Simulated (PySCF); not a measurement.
Successive ionisation energies of one element at GMP2 (screened spin-orbit), starting from the ion with 10 electrons. Calculated with PySCF 2.14, two-component X2C-1e (Gaussian nucleus, no Breit or QED terms), each ion in its own even-tempered basis; GMP2 freezes the deep shells of the larger ions and drops the highest virtual spinors; eV.

20693.3, 21076.0, 21492.7, 21882.2, 24906.4, 25384.7, 26037.8, 26432.3, 105365.1, 107176.0

Q: Which element is it?

A: Polonium (Po, Z = 84); the list starts at Po⁷⁴⁺. The hydrogenic estimate 13.606 eV × (q + 1)²/n² with q = 74 and n = 2 gives 19133.0 eV for the first entry, a lower bound because the other electrons screen the nucleus only in part.
